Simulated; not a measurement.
An input meant for the cluster Li₃Si₆ (charge 0, quartet; atoms displaced at random, 0.03 Å in each coordinate).

```yaml
crystal:
  periodic: [false, false, false]
  atoms:
    - {symbol: Li, position_ang: [2.234927, 1.162255, 1.199730]}
    - {symbol: Li, position_ang: [-1.730358, -0.234629, 1.794487]}
    - {symbol: Li, position_ang: [0.016664, 1.100063, -2.365150]}
    - {symbol: Si, position_ang: [-0.932754, -0.795399, -0.716431]}
    - {symbol: Si, position_ang: [0.240931, -2.645191, -0.088092]}
    - {symbol: Si, position_ang: [1.499100, -0.399060, -0.798172]}
    - {symbol: Si, position_ang: [-2.127030, 1.262029, -0.767025]}
    - {symbol: Si, position_ang: [0.817601, -0.863234, 1.421482]}
    - {symbol: Si, position_ang: [0.007825, 1.403986, 0.354111]}
basis:
  gaussian: {orbitals: cc-pVTZ-DK, fitting: {mean_field: cc-pVTZ-jkfit}}
magnetization: {spin_polarized: true, initial_magnetization: 3}
hamiltonian: {xc: {name: HF}}
correlation: {method: mp2, frozen_orbitals: {Li: 0}}
scf: {lower_state_search: full}
```

```sh
$ dft run in.yaml --threads 4 --pin off --events-out ev --progress --plain --max-ram 4787MiB
```

Shortened log:

```
Functional definition: HF
Error: "frozen_orbitals" has no count for Si
```

Problem. What is wrong with this run?

Solution. Frozen orbitals are typed for one element alone, and the program wants a count for each (the count typed has to fit that element's core, too). The input was rejected before any iteration.

The run behind this (9 atoms in its input) lasted 0.05 s of wall time on 4 threads of AMD EPYC 9R45. The host was shared with other jobs. The program was a development build.
